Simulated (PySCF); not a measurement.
Choosing a molecule for a target property.

Each SMILES stands for a single optimised conformer of the isolated species, non-relativistic unless stated; the electronic structure was computed with PySCF and density fitting.

Dipoles, sizes and rotational constants follow the conformer. The torsions of the flexible species, by atom-mapped SMILES:
- `[CH2:1]=[CH:2][C:3](=[O:4])[CH:5]=[CH2:6]`: C1–C2–C3–O4 0°, C2–C3–C5–C6 180°
- `[CH2:1]=[CH:2]/[CH:3]=[CH:4]/[CH:5]=[O:6]`: C1–C2–C3–C4 180°, C3–C4–C5–O6 180°
- `[F:1][C:2]([F:3])([F:4])[O:5][c:6]1[cH:7][cH:8][s:9][n:10]1`: F1–C2–O5–C6 180°, C2–O5–C6–C7 180°

Question: Wanted: dipole moment between 2.4 D and 5 D (CAM-B3LYP/def2-SVPD) and static isotropic polarisability below 70 au (CAM-B3LYP/def2-SVPD), at GFN2-xTB geometries. Which candidate meets both?
A. `C=C/C=C/C=O`
B. `Cc1nc(C#N)c(F)o1`
C. `C=CC(=O)C=C`
D. `F/C=C\Cl`

Answer: C. Computed values:
| species | dipole moment | static isotropic polarisability |
| --- | --- | --- |
| F/C=C\Cl | 2.22 D | 40.3 au |
| C=CC(=O)C=C | 2.64 D | 65.3 au |
| C=C/C=C/C=O | 4.35 D | 75.0 au |
| Cc1nc(C#N)c(F)o1 | 5.44 D | 71.3 au |

Question: Wanted: HOMO–LUMO gap below 8 eV (CAM-B3LYP/def2-SVPD) and lowest triplet excitation (Tamm–Dancoff) below 2.9 eV (TDA CAM-B3LYP/def2-SVPD), at GFN2-xTB geometries. Which candidate meets both?
A. `C=C/C=C/C=O`
B. `Cc1nc(C#N)c(F)o1`
C. `C(=C/Cl)/F`
D. `FC(F)(F)Oc1ccsn1`
E. `C=CC(=O)C=C`

Answer: A. Computed values:
```
         species  HOMO–LUMO gap  lowest triplet excitation (Tamm–Dancoff)
     C=C/C=C/C=O        7.42 eV                                   2.79 eV
     C=CC(=O)C=C        7.70 eV                                   2.98 eV
FC(F)(F)Oc1ccsn1        8.74 eV                                   4.12 eV
Cc1nc(C#N)c(F)o1        8.89 eV                                   3.86 eV
      C(=C/Cl)/F        9.90 eV                                   4.26 eV
```

Question: Wanted: smallest rotational constant above 1 GHz (GFN2-xTB) and lowest singlet excitation below 3.6 eV (TDDFT CAM-B3LYP/def2-SVPD), at GFN2-xTB geometries. Which candidate meets both?
A. `Cc1nc(C#N)c(F)o1`
B. `C(=C/Cl)/F`
C. `FC(F)(F)Oc1ccsn1`
D. `C=C/C=C/C=O`
E. `C=CC(=O)C=C`

Answer: E. Computed values:
```csv
species,smallest rotational constant,lowest singlet excitation
FC(F)(F)Oc1ccsn1,0.642 GHz,5.68 eV
Cc1nc(C#N)c(F)o1,0.920 GHz,6.07 eV
C=C/C=C/C=O,1.294 GHz,3.69 eV
C=CC(=O)C=C,1.890 GHz,3.41 eV
C(=C/Cl)/F,3.017 GHz,6.43 eV
```

Run times: 5 timed runs behind this (TDDFT CAM-B3LYP/def2-SVPD; inputs of 6 to 12 atoms) took 6.4 s to 1.9 min of wall time each (median 24 s), on one thread of Arm Neoverse V1 or Intel Xeon at 2.7 GHz (where recorded). Some hosts were shared with other jobs, which can slow a run.
